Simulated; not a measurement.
A set of 12 reactions (substitution), with CCSD(T)/CBS values in kJ/mol:

| reaction | ΔE |
| --- | --- |
| `O=[C](O)[In]([OH])[OH]` + `O[SiH3]` → `O=C(O)O[SiH3]` + `[OH][InH][OH]` | -16.1 |
| `C=N[SiH](C)F` + `[O]=[Mo](=[O])([OH])[OH]` → `C[O][Mo](=[O])(=[O])[OH]` + `C=N[SiH2]F` | 98.4 |
| `FC([SiH3])([SiH3])Cl` + HCl → `[SiH3]C([SiH3])(Cl)Cl` + H–F | -40.1 |
| `N/C(F)=[CH]/[GeH3]` + NH₃ → `N/C=C(\N)F` + GeH₄ | 64.7 |
| `CCB(C)S` + `[Li][SH]` → `[Li][S]C` + `CB(C)S` | 32.6 |
| `N/C(F)=[CH]/[GeH3]` + H–F → `FC(F)=[CH][GeH3]` + NH₃ | 35.3 |
| `C[NH][Ga]([F])[Cl]` + `[OH][Ga]([Cl])[Cl]` → `C[O][Ga]([Cl])[Cl]` + `[NH2][Ga]([F])[Cl]` | 19.3 |
| `NC(N)=NC=O` + `Oc1ccccc1` → `O=COc1ccccc1` + `N=C(N)N` | 31.9 |
| `BCCS` + HBr → `BCCBr` + H₂S | -4.0 |
| `CCCS` + `C[NH][Hf]([F])([F])[F]` → `CC[N](C)[Hf]([F])([F])[F]` + CH₃SH | 22.7 |
| `CC(Br)[TeH]` + H–F → `CC(F)[TeH]` + HBr | 40.0 |
| `Cc1ccc(C(=O)Cl)cc1` + `[Cl][InH][SeH]` → `C[Se][InH][Cl]` + `O=C(Cl)c1ccccc1` | 17.0 |

Program: an electronic-structure code. Geometries: PBE0-D4/def2-TZVP. ΔE: electronic, gas phase. CCSD(T)/CBS adds triple-zeta CCSD(T) − MP2 to the extrapolated MP2 energy (def2 sets, frozen cores). This one scheme is used for every species. Double bonds are as drawn, so ΔE can hold a change between cis and trans. DFT in def2-TZVPP. B3LYP here is the variant with VWN-RPA as its local correlation; programs differ in this. def2 core potentials past Kr. For Br, Ga, Ge, Hf, In, Li, Mo, Se, Te outer-core shells are correlated without core-valence functions, which leaves a few kJ/mol of doubt a bond. Scalar relativity is left out up to krypton. One conformer a species, not always the lowest.

(1) Give the mean, mean absolute and largest difference (level minus CCSD(T)/CBS, kJ/mol) for: PBE-D4, r2SCAN-D4, B3LYP-D4, ωB97M-V, PBE, r2SCAN, B3LYP, HF/def2-TZVPP, SCS-MP2/def2-TZVPP, CCSD/def2-TZVPP, CCSD(T)/def2-TZVPP, HF/CBS(def2), MP2/CBS(def2), CCSD/CBS(def2). (An estimate is asked.)

The largest T1 diagnostic in the set is 0.025, for `[O]=[Mo](=[O])([OH])[OH]` (customary mark 0.02).

CCSD(T)/CBS is a level of theory with its own doubt, and the functionals carry their triple-zeta basis error, so these figures describe this set and don't rank the functionals.

Answers

(1) The program gave:
```csv
level,mean,mean absolute,largest
PBE-D4,-0.6,6.7,-16.0
r2SCAN-D4,-0.9,7.2,-21.9
B3LYP-D4,-2.4,6.7,-19.1
ωB97M-V,-1.5,6.0,-17.6
PBE,-1.0,8.5,-22.0
r2SCAN,-1.0,7.5,-23.1
B3LYP,-2.9,9.4,-29.3
HF/def2-TZVPP,-5.9,12.2,-33.4
SCS-MP2/def2-TZVPP,-1.6,2.4,-7.1
CCSD/def2-TZVPP,-1.9,4.3,-10.5
CCSD(T)/def2-TZVPP,-1.6,3.2,-6.7
HF/CBS(def2),-6.1,12.3,-33.3
MP2/CBS(def2),2.7,5.7,17.7
CCSD/CBS(def2),-0.3,1.5,-4.3
```

Wall-clock times of runs on species here (2 to 17 atoms): PBE-D4/def2-TZVPP single point (43 runs), 0.2 to 6.5 s each on 2 to 4 threads, plus one NVIDIA H100 GPU for 5 of the runs; r2SCAN-D4/def2-TZVPP single point (43 runs), 0.45 to 10 s each on 2 to 4 threads, plus one NVIDIA H100 GPU for 5 of the runs; wB97M-V/def2-TZVPP single point (43 runs), 0.55 to 22 s each on 2 to 4 threads, plus one NVIDIA H100 GPU for 5 of the runs; PBE0-D4/def2-TZVP vibrational analysis (38 runs), 1.2 s to 4.1 min each on 2 to 4 threads, plus one NVIDIA H100 GPU for 4 of the runs. They ran on various AMD EPYC, Arm Neoverse and Intel Xeon processors (where recorded). Some hosts and some GPUs were shared with other jobs. The program was a development build.
